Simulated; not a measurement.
Harmonic frequencies (cm⁻¹) at PBE0-D4/def2-TZVP from the program: 83, 111, 305, 342, 365, 424, 619, 676, 709, 743, 844, 899, 950, 1091, 1344, 1619, 1743, 2262, 2274, 3580, 3727.

Each molecule was computed in one conformer, which needn't be the lowest.

Problem. Which molecule is it?
A. `F[SiH]1NCO1`
B. `N[Si]1(F)CO1`
C. `NC(=O)[SiH2]F`
D. `O[SiH2]/N=C/F`

Solution. C.

Wall times of runs on species here: PBE0-D4/def2-TZVP vibrational analysis (4 runs), 89 s to 4.8 min each. They ran on 2 threads of various Arm Neoverse and Intel Xeon processors. Shared hosts; development build.
